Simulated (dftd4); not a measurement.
H4Al2Cl4N2, singlet, at a GFN2-xTB geometry (such geometries of metal compounds can be far from the true shape); D4 for pbe (dftd4).

dftd4 was given this input:
```
$ dftd4 mol.xyz --func pbe --charge 0 --json dftd4.json --noedisp

# file mol.xyz
12

Al     1.40360769    -0.05099675    -0.00351083
Al    -1.40345705     0.05111296     0.02057478
N      0.05092467     1.39002055     0.04211067
H      0.06737732     2.02949774    -0.75144030
H      0.07950776     1.97980361     0.87298077
Cl     2.36981653    -0.07336495     1.78020033
Cl     2.22593445    -0.09407221    -1.85641160
N     -0.05000619    -1.38931201     0.06192980
H     -0.08038873    -2.03953521    -0.72242445
H     -0.06384576    -1.96772137     0.90113016
Cl    -2.33802841     0.09788747     1.82059530
Cl    -2.25837189     0.06904878    -1.81793466
```

The log (banner, timings and long lists left out):

```
                    ____  _____ _____     ____  _  _
      -------------|  _ \|  ___|_   _|---|  _ \| || |------------
     |             | | | | |_    | | ___ | | | | || |_           |
     |             | |_| |  _|   | ||___|| |_| |__   _|          |
     |             |____/|_|     |_|     |____/   |_|            |
     |             ===================================           |
     |            E. Caldeweyher, S. Ehlert & S. Grimme          |
     |          Mulliken Center for Theoretical Chemistry        |
     |                    University of Bonn                     |
      -----------------------------------------------------------

Rational (Becke-Johnson) damping: pbe-D4-ATM
---------------------
  s6         1.0000
  s8         0.9595
  s9         1.0000
  a1         0.3857
  a2         4.8069
 alp        16.0000
--------------------

Dispersion energy:      -1.9709118843334E-02 Eh

[Info] JSON dump of results written to 'dftd4.json'
```
